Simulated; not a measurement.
Cost and result up the ladder for In(CNMe)H3 (C₂H₆InN) (10 atoms). The state is a singlet with charge 0. Geometry: PBE-D4/def2-SVP.

```xyz
10

C    -0.068    0.137   -0.190
C     0.656   -1.305    1.835
In   -0.740    1.472   -2.070
N     0.261   -0.518    0.730
H     1.175   -0.672    2.582
H     1.343   -2.107    1.501
H    -0.234   -1.765    2.308
H    -1.502    0.180   -2.977
H     0.866    1.992   -2.539
H    -1.757    2.586   -1.179
```

The program on 2 threads of Arm Neoverse V1 on a shared host. Times are rough, and most runs start from the orbitals of an earlier one. ωB97M-V/def2-TZVP serves as the yardstick here, not as an exact answer. Differences are given only for rows in sets of like size (and for xTB, whose basis is part of the method), since another set adds its own error. Binding counts from free atoms at the same level (C triplet, In doublet, N quartet, H doublet; other spins of the atoms weren't run), without zero-point energy or a counterpoise term.

In the def2 sets In takes a core potential; there is no spin–orbit coupling. Correlated methods freeze 7 core orbitals; core or outer-core shells of In are correlated, in sets that lack core-valence functions. The rows differ in basis, and correlated rows in double-zeta sets carry the largest basis error. Another isomer (singlet) lies 0.89 eV lower at PBE0-D4/def2-TZVP; other spin states weren't run for this one.

Correlated methods converge slowly with the basis, most of all in double-zeta sets.

```
                         level  functions  wall time  binding energy per atom (eV)  difference from ωB97M-V/def2-TZVP (eV)
               PBE-D4/def2-SVP         98      1.2 s                          3.47                                       –
              PBE0-D4/def2-SVP         98      1.6 s                          3.40                                       –
PBE-D4/def2-TZVP (with forces)        179      3.1 s                          3.45                                    0.05
                 MP2/def2-TZVP        179      3.1 s                          3.27                                   -0.13
             PBE0-D4/def2-TZVP        179      3.3 s                          3.38                                   -0.03
            BHLYP-D4/def2-TZVP        179      3.6 s                          3.28                                   -0.12
           r2SCAN-D4/def2-TZVP        179      5.5 s                          3.38                                   -0.03
              CCSD(T)/def2-SVP         98      9.5 s                          3.23                                       –
             ωB97M-V/def2-TZVP        179       12 s                          3.41                                    0.00
```
